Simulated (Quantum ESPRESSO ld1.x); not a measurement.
All-electron atom: the lawrencium ion Lr3+ in [Rn] 5f13.5 7p0.5 (fractional occupations, a model configuration).

All-electron calculation, Dirac Kohn-Sham, LDA (Slater exchange, VWN5 correlation), spin-unpolarised, spherical densities, point nucleus; open shells fill j = l - 1/2 first. Program: ld1.x of Quantum ESPRESSO 7.5.

Energy parts (eV):
part                    energy
total                 -1027645
kinetic                1366127
electron-nucleus      -2751468
Hartree                 373368
exchange-correlation    -15673

Orbitals (lengths in bohr, moments of r in powers of bohr; r(max) is where P^2 peaks):
orbital,occ.,eigenvalue (eV),<r^2>,r(max),<r^4>
1s1/2,2,-153767,0.0001858,0.0065,1.036e-07
2s1/2,2,-30063.5,0.002686,0.040,0.00001319
2p1/2,2,-29073.4,0.001799,0.028,7.267e-06
2p3/2,4,-22234.3,0.002954,0.038,0.00001721
3s1/2,2,-7870.65,0.01754,0.115,0.0004706
3p1/2,2,-7424.77,0.01557,0.106,0.0003909
3p3/2,4,-5802.70,0.02158,0.126,0.0007296
3d3/2,4,-5137.11,0.01595,0.097,0.0004478
3d5/2,6,-4833.77,0.01751,0.101,0.0005297
4s1/2,2,-2152.30,0.07964,0.254,0.009076
4p1/2,2,-1945.97,0.07837,0.250,0.008993
4p3/2,4,-1499.54,0.1037,0.289,0.01557
4d3/2,4,-1184.77,0.1001,0.275,0.01531
4d5/2,6,-1107.21,0.1077,0.284,0.01762
4f5/2,6,-692.044,0.09578,0.236,0.01577
4f7/2,8,-670.117,0.09920,0.240,0.01685
5s1/2,2,-527.500,0.3199,0.513,0.1429
5p1/2,2,-441.057,0.3392,0.522,0.1632
5p3/2,4,-321.638,0.4498,0.598,0.2877
5d3/2,4,-198.025,0.5348,0.632,0.4280
5d5/2,6,-180.591,0.5793,0.653,0.5036
6s1/2,2,-100.466,1.516,1.07,3.294
6p1/2,2,-73.9062,1.851,1.15,5.052
6p3/2,4,-54.4894,2.664,1.36,10.52
5f5/2,6,-43.0666,1.100,0.754,2.378
5f7/2,7.5,-40.3321,1.173,0.772,2.744
7p1/2,0.5,-21.2933,11.29,2.91,180.5
7p3/2,0,-18.2236,14.85,3.39,307.8

The highest occupied level is 7p1/2 at -21.293 eV. The density falls to 0.001 e/bohr^3 at r = 3.74 bohr.

Run time: the run behind this needed 0.96 s on one thread (processor not recorded).
